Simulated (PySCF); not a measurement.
**Dipole response of Cm⁺ (curium, charge +1)**

[Rn] 5f7 7s2, high-spin 8S determinant. Calculation: PySCF 2.14, in ANO-RCC-VTZP (9s8p6d4f2g1h, 120 functions); scalar relativity by spin-free X2C-1e. Coupled (time-dependent) response in atomic units; α is the mean over directions. The basis has no added diffuse functions, which lowers α and C₆.

```
method  mean α (bohr³)  C₆ (like pair)  S(−4)
   UHF           83.46            1062   2567
```

S(−4) is the Cauchy moment in α(ω) = α(0) + S(−4) ω² + …

α(iu) at UHF:

| u (hartree) | α(iu) (bohr³) |
| --- | --- |
| 0 | 83.46 |
| 0.0500 | 77.55 |
| 0.100 | 64.34 |
| 0.200 | 39.85 |
| 0.300 | 26.00 |
| 0.500 | 14.31 |
| 0.750 | 9.066 |
| 1.00 | 6.639 |
| 1.50 | 4.250 |
| 2.00 | 3.034 |
| 3.00 | 1.806 |
| 5.00 | 0.8691 |

A single London oscillator, α(iu) = α/(1 + u²/ω²), gives C₆ = (3/4) ω α². Matching the computed C₆ needs ω = 4 × 1062 / (3 × 83.46²) = 0.203 hartree.

For an ion, C₆ is the dispersion term alone; charge-induced terms of lower order in 1/R come first.

Spin-orbit coupling, which splits the p, d and f shells strongly at this Z, is absent.
